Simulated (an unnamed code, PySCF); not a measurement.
This triplet lies 0.32 eV below the relaxed singlet at the level frozen-core CCSD(T)/6-31g // B3LYP-D3(BJ)/def2-TZVP (unnamed code).

B3LYP has the VWN-RPA correlation part, as in Gaussian. 

**C5H5, SMILES `C1=C[CH+]C=C1` (lower triplet) (charge 1, multiplicity 3)**

Method: B3LYP-D3(BJ)/def2-TZVP run with PySCF 2.14.0.

```
Item                                            Value
-----------------------------  ----------------------
highest occupied spin orbital               -13.26 eV
total energy                              -5258.61 eV
cost                           roughly 3 core-minutes
```

Bond lengths (Å): C1–C2 1.420, C1–C5 1.420, C1–H6 1.080, C2–C3 1.420, C2–H7 1.080, C3–C4 1.420, C3–H8 1.080, C4–C5 1.420, C4–H9 1.080, C5–H10 1.080. Bond angles (°): C2–C1–C5 108.0, C2–C1–H6 126.0, C5–C1–H6 126.0, C1–C2–C3 108.0, C1–C2–H7 126.0, C3–C2–H7 126.0, C2–C3–C4 108.0, C2–C3–H8 126.0, C4–C3–H8 126.0, C3–C4–C5 108.0, C3–C4–H9 126.0, C5–C4–H9 126.0, C1–C5–C4 108.0, C1–C5–H10 126.0, C4–C5–H10 126.0.
Charge +1, spin multiplicity 3.
